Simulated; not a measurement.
C₂₂H₆₁O₂₀Sn₁₂³⁺, relaxed as a singlet with RKS r2SCAN-D4/def2-SVP, starting from the GFN1-xTB geometry. Force threshold 0.03 eV/Å.

In the def2 sets Sn takes a core potential; there is no spin–orbit coupling. Single mean-field runs in def2-SVP are fitted with def2-universal-jkfit.

Start:

```xyz
115

Sn   -2.278   -1.768   -1.357
Sn   -2.924   -1.250    1.728
Sn   -0.369   -3.033    0.937
Sn   -0.934    0.916    1.307
Sn    2.423   -1.573    1.081
Sn   -0.797    0.596   -2.840
Sn    1.472   -1.410   -1.947
Sn   -2.760    1.931   -0.773
Sn    0.663   -0.376    3.413
Sn    1.986    2.104    1.861
Sn    2.522    1.449   -1.226
Sn    0.084    3.373   -0.459
O    -1.167   -1.093    0.381
O    -0.496   -1.470   -2.480
O    -2.673    0.251   -1.920
O    -2.996    0.723    0.915
O    -1.358   -0.391    2.919
O     1.272   -2.669   -0.346
O     0.882   -2.158    2.429
O    -1.516    2.809    0.759
O     0.193    1.650    2.852
O     2.886   -0.537   -0.630
O     2.410    0.071    2.303
O     1.240    0.587   -2.662
O    -1.075    2.437   -1.974
O     0.813    1.412    0.159
O    -3.953   -2.027    0.035
O    -1.482   -3.714   -0.796
O    -2.145   -3.185    2.233
O     3.576    2.279    0.453
O     1.141    4.020    1.315
O     1.788    3.416   -1.791
C    -3.401   -2.599   -3.011
C    -3.969   -3.914   -2.617
C    -4.556   -1.101    3.133
C    -5.186   -2.436    3.298
C     0.144   -5.061    1.489
C     0.782   -5.747    0.334
C     4.140   -2.769    1.523
C     5.146   -2.572    0.437
C    -1.339    0.814   -4.888
C    -2.192    2.035   -5.006
C     2.581   -2.330   -3.520
C     1.878   -2.033   -4.803
C    -4.508    3.181   -0.849
C    -5.248    2.883    0.409
C     1.120   -0.551    5.507
C     1.799   -1.860    5.725
C     3.075    2.927    3.526
C     3.717    4.214    3.136
C     4.263    1.560   -2.494
C     4.743    2.965   -2.564
C    -0.574    5.363   -0.948
C    -1.157    5.988    0.273
H    -4.484   -2.823    0.078
H    -0.810   -3.854   -1.457
H    -1.875   -3.217    3.144
H     4.307    2.888    0.482
H     0.453    4.149    1.964
H     1.435    3.362   -2.673
H    -4.124   -1.826   -3.216
H    -2.638   -2.650   -3.771
H    -4.441   -4.356   -3.499
H    -3.196   -4.593   -2.271
H    -4.718   -3.802   -1.838
H    -4.051   -0.722    4.008
H    -5.180   -0.354    2.669
H    -5.999   -2.336    4.023
H    -5.602   -2.799    2.361
H    -4.473   -3.167    3.671
H     0.785   -4.895    2.341
H    -0.818   -5.458    1.776
H     1.039   -6.764    0.644
H     0.095   -5.809   -0.507
H     1.691   -5.236    0.024
H     4.456   -2.414    2.493
H     3.735   -3.768    1.580
H     6.005   -3.219    0.640
H     4.732   -2.842   -0.532
H     5.483   -1.538    0.401
H    -0.397    0.870   -5.410
H    -1.852   -0.111   -5.101
H    -2.465    2.167   -6.056
H    -3.099    1.930   -4.415
H    -1.655    2.919   -4.671
H     3.551   -1.866   -3.430
H     2.615   -3.375   -3.255
H     2.445   -2.482   -5.621
H     0.874   -2.449   -4.802
H     1.816   -0.961   -4.971
H    -4.094    4.177   -0.909
H    -5.011    2.894   -1.759
H    -6.117    3.546    0.461
H    -5.595    1.852    0.425
H    -4.620    3.056    1.280
H     1.741    0.311    5.699
H     0.153   -0.456    5.975
H     1.976   -1.971    6.798
H     1.184   -2.690    5.384
H     2.756   -1.893    5.209
H     2.306    3.025    4.276
H     3.767    2.136    3.768
H     4.179    4.648    4.027
H     4.486    4.057    2.383
H     2.984    4.919    2.753
H     4.927    0.868   -1.999
H     3.884    1.163   -3.422
H     5.656    2.971   -3.168
H     4.007    3.613   -3.033
H     4.979    3.355   -1.576
H     0.322    5.840   -1.315
H    -1.280    5.181   -1.744
H    -1.541    6.976    0.004
H    -1.974    5.388    0.667
H    -0.400    6.110    1.043
```

```
step   energy (eV)  largest force component (eV/Å)  SCF passes
   1  -134671.4027                           3.596          25
   2  -134675.0626                           1.849          29
   3  -134676.8211                           0.529          22
   4  -134677.0518                           0.738          22
   5  -134677.2182                           0.308          23
   6  -134677.4079                           0.354          28
   7  -134677.4588                           1.351          23
   8  -134677.5584                           1.261          23
   9  -134677.6825                           0.405          23
  10  -134677.6888                           0.564          22
  11  -134677.7334                           0.224          22
  14  -134677.7688                           0.458          21
  17  -134677.7882                           0.167          21
  20  -134677.8054                           0.113          21
  23  -134677.8163                           0.033          21
  26  -134677.8221                           0.051          22
  29  -134677.8254                           0.034          17
  32  -134677.8278                           0.037          21
  35  -134677.8306                           0.042          22
  38  -134677.8332                           0.069          17
  41  -134677.8357                           0.037          16
  44  -134677.8378                           0.037          17
  45  -134677.8384                           0.016          22
```

Force components are those of the run's own axes.

End:

```xyz
115

Sn   -2.437   -1.933   -1.505
Sn   -3.017   -1.294    1.761
Sn   -0.432   -3.297    0.921
Sn   -1.221    1.476    1.838
Sn    2.416   -1.555    1.151
Sn   -0.911    0.707   -2.877
Sn    1.363   -1.529   -1.987
Sn   -3.044    1.884   -0.696
Sn    0.479   -0.522    3.577
Sn    1.899    2.204    2.163
Sn    2.659    1.441   -1.405
Sn   -0.159    3.618   -0.315
O    -1.481   -1.557    0.343
O    -0.625   -1.335   -2.454
O    -2.685    0.198   -1.858
O    -2.959    0.735    1.016
O    -1.434   -0.302    2.854
O     1.209   -2.593   -0.242
O     0.781   -2.160    2.321
O    -1.896    3.095    0.805
O     0.179    1.680    3.306
O     2.625   -0.463   -0.627
O     2.103    0.095    2.380
O     1.142    0.562   -2.501
O    -1.255    2.387   -1.686
O     0.469    1.735    0.582
O    -4.007   -1.929   -0.019
O    -1.486   -3.777   -0.909
O    -2.127   -3.166    2.259
O     3.269    2.106    0.497
O     1.040    4.057    1.426
O     1.622    3.284   -1.493
C    -3.587   -2.643   -3.181
C    -3.668   -4.158   -3.291
C    -4.634   -1.173    3.171
C    -4.851   -2.451    3.967
C     0.202   -5.279    1.465
C     1.509   -5.707    0.812
C     4.278   -2.574    1.469
C     4.839   -3.127    0.165
C    -1.322    1.188   -4.927
C    -2.643    1.933   -5.071
C     2.441   -2.489   -3.575
C     1.994   -1.986   -4.942
C    -4.851    2.993   -1.041
C    -5.414    3.565    0.253
C     0.898   -0.948    5.638
C     2.159   -1.786    5.795
C     3.257    3.044    3.605
C     4.421    3.807    2.987
C     4.396    1.791   -2.622
C     5.361    2.789   -1.991
C    -0.587    5.613   -1.000
C    -1.687    6.294   -0.196
H    -4.949   -2.106   -0.153
H    -1.672   -4.658   -1.263
H    -2.476   -3.854    2.844
H     3.861    2.875    0.453
H     1.178    4.940    1.801
H     1.638    3.731   -2.355
H    -4.579   -2.176   -3.070
H    -3.108   -2.188   -4.064
H    -4.297   -4.445   -4.149
H    -2.679   -4.615   -3.460
H    -4.118   -4.622   -2.398
H    -4.380   -0.315    3.813
H    -5.519   -0.891    2.577
H    -5.696   -2.321    4.662
H    -5.098   -3.312    3.326
H    -3.974   -2.712    4.581
H     0.272   -5.264    2.564
H    -0.634   -5.944    1.194
H     1.765   -6.735    1.115
H     1.452   -5.693   -0.287
H     2.350   -5.062    1.111
H     4.945   -1.836    1.943
H     4.067   -3.360    2.213
H     5.789   -3.650    0.362
H     4.157   -3.854   -0.304
H     5.048   -2.328   -0.563
H    -0.459    1.772   -5.284
H    -1.315    0.226   -5.464
H    -2.830    2.160   -6.133
H    -3.496    1.337   -4.709
H    -2.637    2.892   -4.530
H     3.507   -2.299   -3.374
H     2.267   -3.569   -3.440
H     2.566   -2.498   -5.732
H     0.928   -2.189   -5.127
H     2.164   -0.904   -5.062
H    -4.570    3.769   -1.771
H    -5.535    2.289   -1.543
H    -6.320    4.149    0.023
H    -5.703    2.778    0.965
H    -4.703    4.237    0.755
H     0.964    0.041    6.119
H    -0.005   -1.450    6.020
H     2.332   -1.979    6.866
H     2.074   -2.764    5.297
H     3.054   -1.273    5.409
H     2.626    3.683    4.244
H     3.596    2.193    4.217
H     5.037    4.264    3.778
H     5.089    3.147    2.410
H     4.088    4.631    2.334
H     4.860    0.803   -2.774
H     4.018    2.130   -3.600
H     6.217    2.959   -2.663
H     4.894    3.773   -1.819
H     5.773    2.422   -1.038
H     0.370    6.159   -0.948
H    -0.853    5.506   -2.064
H    -1.860    7.310   -0.584
H    -2.642    5.751   -0.254
H    -1.429    6.392    0.870
```

Bonds lost: Sn4–O13, Sn11–O26 (atoms count from 1).

The force fell under the threshold at step 27, but the optimiser went on and released 0.015 eV more. No frequencies were taken in this run, so the end may be a saddle point.

Run time 7.2 min (11 threads of AMD EPYC 7R13 on a shared host and a whole NVIDIA H100 80GB HBM3), peak host memory 2.1 GiB.
